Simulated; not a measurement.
`[CH3][Sn][F]` + CH₃SH → `C[S][Sn][F]` + CH₄ at 700 K and 1 bar (ligand exchange at the Sn–C bond).

Gas-phase electronic energies from the program, PBE0-D4/def2-TZVP geometries. CBS: MP2 limit from def2 TZ/QZ plus the TZ coupled-cluster correction, frozen cores. This one scheme is used for every species. def2 core potentials past Kr. For Sn outer-core shells are correlated without core-valence functions, which leaves a few kJ/mol of doubt a bond. One conformer a species, not always the lowest.

```csv
species,CCSD(T)/CBS energy (Eh),H − E (kJ/mol),S (J/(mol·K))
`[CH3][Sn][F]`,-353.71142,144.2,384.8
CH₃SH,-438.22835,160.2,309.0
`C[S][Sn][F]`,-751.53065,166.4,428.8
CH₄,-40.46206,145.9,224.0
```

H − E and S are ideal-gas, rigid-rotor, harmonic terms from PBE0-D4/def2-TZVP, for one conformer and one mirror image of each species. 1 Eh = 2625.50 kJ/mol, R = 8.31446 J/(mol·K).

**Question.** By hand: ΔE, ΔH, ΔS and ΔG.

**Answer.** ΔE = (-751.53065) + (-40.46206) − (-353.71142) − (-438.22835) = -0.05294 Eh = -139.0 kJ/mol. Δ(H − E) = 166.4 + 145.9 − 144.2 − 160.2 = 7.9, so ΔH = -131.1 kJ/mol. ΔS = 428.8 + 224.0 − 384.8 − 309.0 = -41.0 J/(mol·K). ΔG = -131.1 − 700 × (-41.0)/1000 = -102.4 kJ/mol.

**Question.** By hand: the equilibrium constant, and the temperature at which ΔG would vanish if ΔH and ΔS stayed fixed.

**Answer.** log₁₀ K = −ΔG/(RT ln 10) = 7.6. ΔG = 0 at ΔH/ΔS = 3198 K, far beyond where these terms or the molecules hold.

ΔH outweighs TΔS. A doubt of 5 kJ/mol in ΔE shifts log₁₀ K by 0.4 here. Other conformers and mirror images would add mixing entropy, several J/(mol·K) or more a flexible species. Modes under 60 cm⁻¹, often nearly free rotors, make the harmonic entropy too high. These are equilibria of isolated gas molecules and say nothing of rates. Largest T1 diagnostic: 0.016 (customary marks: 0.02 for closed shells, 0.045 for open ones).

Wall-clock times of runs on species here (5 to 7 atoms): PBE0-D4/def2-TZVP relaxation (4 runs), 0.85 to 37 s each; PBE0-D4/def2-TZVP vibrational analysis (4 runs), 1.7 s to 2.3 min each. They ran on 2 to 4 threads of Intel Xeon 6975P-C (where recorded). Some hosts were shared, so the times are rough. The program was a development build.
